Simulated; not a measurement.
Input:

```yaml
crystal:
  periodic: [false, false, false]
  atoms:
    - { symbol: O, position_ang: [-1.414282, 1.231708, -0.536273] }
    - { symbol: Si, position_ang: [0.01445, 0.71542, 0.108405] }
    - { symbol: C, position_ang: [0.510518, -1.016009, 0.365721] }
    - { symbol: O, position_ang: [1.046761, -0.236528, -0.800196] }
    - { symbol: H, position_ang: [-1.896679, 0.62906, -1.116121] }
    - { symbol: H, position_ang: [0.560392, 1.861671, 0.851547] }
    - { symbol: H, position_ang: [-0.11681, -1.864633, 0.053924] }
    - { symbol: H, position_ang: [1.295649, -1.320689, 1.073003] }
basis:
  gaussian: { orbitals: def2-SVP }
hamiltonian:
  xc: b3lyp
neb:
  order_check: false
  images: 1
  f_tol: 0.05
  max_iterations: 60
  climbing: true
  final_atoms:
    - { symbol: O, position_ang: [-1.14085063, 1.2285733, -0.74338894] }
    - { symbol: Si, position_ang: [-0.1089922, 0.48844577, 0.32051] }
    - { symbol: C, position_ang: [-0.03617317, -1.20781379, 0.94363402] }
    - { symbol: O, position_ang: [1.12475884, -0.39790219, -0.52752459] }
    - { symbol: H, position_ang: [-1.65211314, 0.66280538, -1.3354951] }
    - { symbol: H, position_ang: [0.41975896, 1.60230652, 1.13274403] }
    - { symbol: H, position_ang: [-0.59551541, -1.92213754, 0.30757987] }
    - { symbol: H, position_ang: [1.98912576, -0.45427745, -0.09804929] }
  initial_path:
    images:
      - { positions_ang: [[-1.414282, 1.231708, -0.536273], [0.01445, 0.71542, 0.108405], [0.510518, -1.016009, 0.365721], [1.046761, -0.236528, -0.800196], [-1.896679, 0.62906, -1.116121], [0.560392, 1.861671, 0.851547], [-0.11681, -1.864633, 0.053924], [1.295649, -1.320689, 1.073003]] }
      - { positions_ang: [[-1.38730346, 1.16593028, -0.56230565], [-0.05267644, 0.69764129, 0.21894883], [0.35276539, -1.04750957, 0.64750718], [0.96786883, -0.35884337, -0.5143053], [-1.68090289, 0.72523541, -1.35801733], [0.47319214, 1.82372391, 0.93459047], [-0.24678126, -1.88970195, 0.3283296], [1.57383669, -1.11647601, 0.3052622]] }
      - { positions_ang: [[-1.14085063, 1.2285733, -0.74338894], [-0.1089922, 0.48844577, 0.32051], [-0.03617317, -1.20781379, 0.94363402], [1.12475884, -0.39790219, -0.52752459], [-1.65211314, 0.66280538, -1.3354951], [0.41975896, 1.60230652, 1.13274403], [-0.59551541, -1.92213754, 0.30757987], [1.98912576, -0.45427745, -0.09804929]] }
```

Launched with:

```bash
$ dft run input.yaml --threads 1 --pin off --max-ram 2048MiB --backend cpu --events-out ev --progress --plain --runs-dir out
```

Hardware: 1 thread of Arm Neoverse V1, with other jobs on the host.

Roughly how long does this run take, and how much memory?

32 s, with a peak of 0.15 GiB, for 10 band iterations.
